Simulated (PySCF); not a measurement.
C2H6O2Si.
Numbering: `[CH3:1][SiH2:2][O:3][CH:4]=[O:5]` (hydrogens: H6, H7, H8 on C1; H9, H10 on Si2; H11 on C4)

The calculation used PBE0-D3(BJ)/def2-SVP geometry optimisation, gas phase (PySCF 2.14.0).

Q: Give the optimised bond lengths and angles.

A: 
| bond | length (bohr) |
| --- | --- |
| C1–Si2 | 3.516 |
| Si2–O3 | 3.263 |
| O3–C4 | 2.508 |
| C4=O5 | 2.267 |
| C1–H6, C1–H7, C1–H8 | 2.080 |
| Si2–H9, Si2–H10 | 2.813 |
| C4–H11 | 2.099 |

Bonds in one row agree within 0.02 bohr and their mean is given. A selection of angles:
| angle | degrees |
| --- | --- |
| Si2–C1–H6 | 110.4 |
| Si2–C1–H7 | 110.9 |
| H6–C1–H7 | 108.2 |
| C1–Si2–O3 | 104.1 |
| C1–Si2–H9 | 112.0 |
| O3–Si2–H9 | 108.7 |
| H9–Si2–H10 | 111.0 |
| Si2–O3–C4 | 119.3 |
| O3–C4–O5 | 124.7 |
| O3–C4–H11 | 111.2 |
| O5–C4–H11 | 124.2 |

Torsions: C1–Si2–O3–C4 179° (antiperiplanar); Si2–O3–C4–O5 0° (synperiplanar).

Si2 (oxygen-bound silicon) is distorted tetrahedral (angles from 104.1° to 112.0°). The 5 heavy atoms lie in one plane (0.003 Å rms). The 2 C–O bonds span 1.199 Å (C4=O5, drawn double) to 1.327 Å (O3–C4, drawn single), a spread of 0.128 Å.

Whether it is a minimum is left open (no frequencies). One conformer, not necessarily the lowest.

Time: 31 s. Hardware: one thread of an x86-64 server (shared host). This is the geometry optimisation.
